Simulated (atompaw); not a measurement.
Mg (Z = 12): PAW (atompaw) pseudisation with PBEsol, non-relativistic reference atom.

The input file (atompaw 4.2.0.5):

```
Mg 12
GGA-PBESOL loggrid 1500 logderivrange -2 5 176
3 3 0 0 0 0
3 1 0
0 0 0
c
c
v
c
v
2
3.00 2.50 2.55 2.95
y
0.05
n
y
0.6
n
y
0.05
n
custom rrkj vanderbiltortho sinc
bessel
3.00
2.00
3.00
3.00
3.00
PWSCFOUT
UPFDX 0.0125d0 UPFXMIN -7.d0 UPFZMESH 12.d0
END
```

Command:

```bash
atompaw < Mg.input > Mg.log
```

The program printed (summary file):

```
Completed calculations for Mg (AE)

 Exchange-correlation type: GGA, Perdew-Burke-Ernzerhof modified (PBEsol)

 Radial integration grid is logarithmic
 r0 =   6.5145318E-04 h =   7.8174382E-03   n =      1500 rmax =   8.0000000E+01

 Non-relativistic calculation

 AEatom converged in  31 iterations
   nz     =  12.00
   delta  =       3.022111266931E-17

 All Electron Orbital energies:
  n  l      occupancy      energy
  1  0      2.0000000E+00 -9.2181428E+01
  2  0      2.0000000E+00 -5.8285493E+00
  3  0      2.0000000E+00 -3.4343534E-01
  2  1      6.0000000E+00 -3.4245238E+00
  3  1      0.0000000E+00 -9.6482303E-02

 Total energy
   Total                    :     -399.03473064012411

 ---
 Completed calculations for Mg (SC)

 Exchange-correlation type: GGA, Perdew-Burke-Ernzerhof modified (PBEsol)

 Radial integration grid is logarithmic
 r0 =   6.5145318E-04 h =   7.8174382E-03   n =      1500 rmax =   8.0000000E+01

 Non-relativistic calculation

 SCatom converged in   1 iterations
   nz     =  12.00
   delta  =       4.820336554618E-18

 Valence Electron Orbital energies:
  n  l      occupancy      energy
   3  0      2.0000000E+00 -3.4343534E-01
   3  1      0.0000000E+00 -9.6482303E-02

 Total energy
   Total                    :     -399.03473064003805
   Valence                  :      -32.53195017962768

 PAW parameters:
       lmax =            2
         rc =    2.9996439433990512
        irc =         1080
   rc_shape =    2.5059044771759624
    rc_vloc =    2.5653837523086618
    rc_core =    2.9530995023644073
   Vloc: truncated form - Vps(r)=A.sin(qr)/r for r<rc
   Projector type: RRKJ pseudization + Vanderbilt ortho.
   Sinc^2 compensation charge shape zeroed at   2.5059E+00

 Number of basis functions     5
 No.   n  nodes  l      Energy         Cp coeff         Occ
  1    3    2    0   -0.3434353E+00 -0.1847405E+02  0.2000000E+01
  2  999    3    0    0.5000000E-01 -0.3921479E+01  0.0000000E+00
  3    3    1    1   -0.9648230E-01  0.4237102E+03  0.0000000E+00
  4  999    2    1    0.6000000E+00  0.1777614E+02  0.0000000E+00
  5  999    0    2    0.5000000E-01 -0.1491635E+02  0.0000000E+00

 Eigenvalues of overlap operator (in the basis of projectors):
    1        6.17780160E-02
    2        2.73010410E-01
    3        9.59499350E+00
    4        1.30520343E+02
    5        1.54124865E+02

 Orbital leakage outside PAW augmentation regions
   orb  is_core?  %out_of_sphere
   1 0    T           0.00
   2 0    T           0.00
   3 0    F          48.88
   2 1    T           0.02
   3 1    F          76.89

 Summary of PAW energies
   Total valence energy     :    -32.53195018381419
   Smooth energy            :      1.15692179371106
   One center               :    -33.68887197752525
   Smooth kinetic           :      0.51193993271618
   Vloc energy              :      0.35950904180643
   Smooth exch-corr         :     -0.82290258813670
   One-center xc            :    -30.87619506829629
```

The run took about 0.39 s on one core of a shared server CPU.
